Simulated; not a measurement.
Series BH2X: PBE0-D4/def2-SVP single points on relaxed structures, gas phase. Binding counts from free atoms in the multiplicity of their measured ground term, without zero-point energy. The structures are stationary points that may keep the symmetry of their start.

```
              species  atoms    state             geometry  HOMO (eV)  LUMO (eV)  gap (eV)  binding per atom (eV)  point group (within 0.1 Å)
     BH2(OMe) (CH5BO)      8  singlet    PBE0-D4/def2-TZVP      -8.50      -0.10      8.40                   3.92                           –
   BH2(vinyl) (C2H5B)      8  singlet  r2SCAN-D4/def2-TZVP      -8.46      -2.02      6.44                   4.06                          Cs
BH2(CH2SiH3) (CH7BSi)     10  singlet    PBE0-D4/def2-TZVP      -9.03      -1.28      7.76                   3.48                          Cs
        BH2Et (C2H7B)     10  singlet     PBE-D4/def2-TZVP      -8.77      -1.12      7.65                   3.86                          Cs
    BH2(OEt) (C2H7BO)     11  singlet   r2SCAN-D4/def2-SVP      -8.41      -0.10      8.31                   4.05                           –
   BH2(NMe2) (C2H8BN)     12  singlet      PBE-D4/def2-SVP      -7.37       0.39      7.76                   3.95                           –
     BH2(iPr) (C3H9B)     13  singlet   r2SCAN-D4/def2-SVP      -8.29      -1.02      7.26                   3.97                          Cs
     BH2(nPr) (C3H9B)     13  singlet      PBE-D4/def2-SVP      -8.70      -1.20      7.50                   3.97                           –
```

The gap (eV) runs from 6.44 (BH2(vinyl)) to 8.40 (BH2(OMe)).

Cost: 24 of the runs behind this (inputs of 8 to 13 atoms) took 0.3 to 24 s of wall time each (median 1.4 s), on 2 to 4 threads of various AMD EPYC, Arm Neoverse and Intel Xeon processors. For example: PBE0-D4/def2-SVP single point (8 runs, 8 to 13 atoms), 0.3 to 3.1 s each; r2SCAN-D4/def2-SVP relaxation (2 runs, 11 to 13 atoms), 12 to 24 s each. The times give a sense of scale, and aren't a controlled comparison. The hosts were shared, so the times are rough. The program was a development build.
